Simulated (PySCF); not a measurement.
Al(F)2(Me)(SH2) (CH5AlF2S), SMILES S.[CH3][Al]([F])[F] (of its parts, which are bonded in the computed structure), neutral, multiplicity 1. Coordinates come from a B3LYP-D3(BJ)/def2-SVP optimisation. The structure was generated by enumeration; whether it is a known compound was not checked.

All values below come from B3LYP-D3(BJ)/def2-SVP (PySCF 2.14.0).

Harmonic wavenumbers (cm⁻¹): 91, 97, 99, 123, 182, 183, 243, 269, 413, 431, 592, 667, 681, 817, 900, 1188, 1225, 1432, 1433, 2666, 2685, 3020, 3106, 3112. Rotational constants (GHz): 3.018, 1.912, 1.840; symmetry number 1.

Work out the zero-point energy and the ideal-gas rigid-rotor harmonic-oscillator thermochemistry at 298.15 K and 1 atm.

ZPE = ½ Σ hcν = ½ × 25656 cm⁻¹ = 36.68 kcal/mol. H − E(el) = 42.95 kcal/mol. Entropy in cal/(mol K): translation 40.11, rotation 27.81, vibration 25.02, total 92.94. G − E(el) = 15.24 kcal/mol. Cp = 30.34 cal/(mol K). Modes under 150 cm⁻¹ make the vibrational entropy uncertain.
